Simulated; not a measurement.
The numbers below are computed, except where a source is named.
Hs+, configuration [Rn] 5f14 6d5 7s2 (the NIST ground configuration).

Level of theory: Dirac Kohn-Sham, PBE, spin-unpolarised, spherical densities, finite nucleus; open shells fill j = l - 1/2 first; Fermi nuclear charge, rms radius 5.97 fm (estimated from 0.836 A^(1/3) + 0.57 fm) (a radial shooting solver on a logarithmic mesh with Libxc functionals).

Energy parts (eV):
total: -1166308.23
kinetic: 1601259.04
electron-nucleus: -3170232.38
Hartree: 420420.01
exchange-correlation: -17754.90

Orbitals (lengths in bohr, moments of r in powers of bohr):
\begin{tabular}{lrrrrr}
orbital & occ. & eigenvalue (eV) & <1/r> & <r^4> & small-component weight \\ \hline
1s1/2 & 2 & -173481.8 & 169.8 & 7.873e-08 & 1.88e-01 \\
2s1/2 & 2 & -34631.03 & 44.90 & 9.692e-06 & 4.59e-02 \\
2p1/2 & 2 & -33682.23 & 45.29 & 5.157e-06 & 4.64e-02 \\
2p3/2 & 4 & -24850.32 & 27.52 & 0.00001385 & 3.59e-02 \\
3s1/2 & 2 & -9182.045 & 15.89 & 0.0003470 & 1.61e-02 \\
3p1/2 & 2 & -8723.313 & 15.89 & 0.0002824 & 1.61e-02 \\
3p3/2 & 4 & -6606.127 & 11.16 & 0.0005761 & 1.30e-02 \\
3d3/2 & 4 & -5886.291 & 11.06 & 0.0003495 & 1.29e-02 \\
3d5/2 & 6 & -5508.016 & 10.30 & 0.0004208 & 1.22e-02 \\
4s1/2 & 2 & -2567.541 & 6.783 & 0.006579 & 6.19e-03 \\
4p1/2 & 2 & -2346.085 & 6.698 & 0.006393 & 6.11e-03 \\
4p3/2 & 4 & -1752.025 & 5.086 & 0.01185 & 4.91e-03 \\
4d3/2 & 4 & -1405.957 & 4.917 & 0.01140 & 4.69e-03 \\
4d5/2 & 6 & -1306.343 & 4.647 & 0.01329 & 4.43e-03 \\
4f5/2 & 6 & -851.1368 & 4.427 & 0.01128 & 4.08e-03 \\
4f7/2 & 8 & -822.2986 & 4.326 & 0.01212 & 3.97e-03 \\
5s1/2 & 2 & -642.2717 & 3.118 & 0.09906 & 2.28e-03 \\
5p1/2 & 2 & -545.6453 & 3.013 & 0.1099 & 2.17e-03 \\
5p3/2 & 4 & -381.0934 & 2.387 & 0.2050 & 1.69e-03 \\
5d3/2 & 4 & -240.1111 & 2.177 & 0.2853 & 1.46e-03 \\
5d5/2 & 6 & -216.3605 & 2.066 & 0.3376 & 1.36e-03 \\
5f5/2 & 6 & -53.8827 & 1.648 & 0.9699 & 9.11e-04 \\
5f7/2 & 8 & -49.3953 & 1.604 & 1.088 & 8.72e-04 \\
6s1/2 & 2 & -112.8303 & 1.346 & 1.973 & 6.23e-04 \\
6p1/2 & 2 & -80.3500 & 1.229 & 2.806 & 5.31e-04 \\
6p3/2 & 4 & -49.8721 & 0.9581 & 6.429 & 3.55e-04 \\
6d3/2 & 4 & -14.9715 & 0.6799 & 30.34 & 1.78e-04 \\
6d5/2 & 1 & -12.8828 & 0.6292 & 41.48 & 1.53e-04 \\
7s1/2 & 2 & -15.4269 & 0.4851 & 89.81 & 9.25e-05 \\
\end{tabular}

The highest occupied level is 6d5/2 at -12.883 eV. The electron density at the nucleus is 2.46e+07 e/bohr^3. The density falls to 0.001 e/bohr^3 at r = 4.31 bohr. For comparison, the ionisation energy in NIST's Atomic Spectra Database is 18.2 eV (semi-empirical). In exact Kohn-Sham theory the highest level is minus the ionisation energy, but local and semilocal functionals leave it too shallow, through self-interaction and a potential that decays too fast; potentials with the right tail come closer.

Beside tabulated values, note that spin-unpolarised runs miss the spin-polarisation part of the exchange energy of open shells.

Timing: the run behind this took 0.2 s of wall time on one thread (processor not recorded).
